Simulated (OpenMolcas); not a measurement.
A run on Pa3+ with its 6 nearest fluoride ions at 2.347 Å, on the Y site of Cs2NaYF6 (a = 9.075 Å, distance in the model lattice 2.178 Å). The rest of the host is ab initio model potentials to 7.6 Å, with orthogonalisation functions on the cations behind the ligands, and point charges beyond; the distance is set by hand and nothing relaxes. Ligand basis ANO-RCC-VDZP.

* Program: OpenMolcas
* Method: SS-RASPT2, IPEA 0.25 Eh, imaginary shift 0.1 Eh (closed shells correlated: 6s 6p and the ligand valence shells)
* Basis: ANO-RCC-VDZP [8s7p5d3f1g]
* Scalar Hamiltonian: DKH2, point nucleus
* Active space: 2 electrons in 12 orbitals (RAS2 5f; RAS3 6d, at most 1 electron)
* State averaging: 2S+1 = 3 even, 21 roots; 2S+1 = 1 even, 28 roots; 2S+1 = 3 odd, 35 roots; 2S+1 = 1 odd, 35 roots
* Spin-orbit coupling: RASSI with atomic mean-field integrals over the reference wave functions

192 basis functions. Blocks (2S+1, parity, CSFs, roots kept): 3, even, 21, 21; 1, even, 28, 28; 3, odd, 35, 35; 1, odd, 35, 35.

How long do the CASPT2 steps take on 1 thread of Arm Neoverse V1, with other jobs on the host?

About 23 min of wall time, without the integral step.
